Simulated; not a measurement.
Fractional charge and spin in the 7s shell of californium: the spin-up occupation runs from 0 to 1 and the spin-down occupation from 0 to 1; the fullest corner is Cf, [Rn] 5f(up 5, down 5) 7s(up 1, down 1). Method: scalar-relativistic Kohn-Sham, LDA (Slater exchange, Perdew-Wang correlation), spin-polarised, spherical densities, finite nucleus; Fermi nuclear charge, rms radius of each element as measured or else 0.836 A^(1/3) + 0.57 fm; computed with a radial shooting solver on a logarithmic mesh with Libxc functionals. Energy (eV) above the fullest corner. The planes named below are the two flat planes that join the four corners, with an edge along up + down = one added electron.

down \ up       0    0.25     0.5   0.75      1
0          19.404  15.699  12.336  9.325  6.669
0.25       15.699  12.389   9.420  6.799  4.524
0.5        12.336   9.420   6.842  4.602  2.700
0.75        9.325   6.799   4.602  2.735  1.194
1           6.669   4.524   2.700  1.194  0.000

Corners above the fullest one (they belong to Cf+ and the next ion): (up 1, down 0) 6.669 eV, (up 0, down 1) 6.669 eV, (up 0, down 0) 19.404 eV. With half an added electron in each spin the energy lies 0.173 eV from the planes, and with half an added electron in spin up alone -0.701 eV. The planes are only a guide here: the flat-plane condition holds for ground states with one frontier orbital, while other shells are open and held unpolarised.

Timing: 15 timed runs behind this took 0.33 to 2.9 s of wall time each (median 0.34 s), on one thread (processor not recorded).
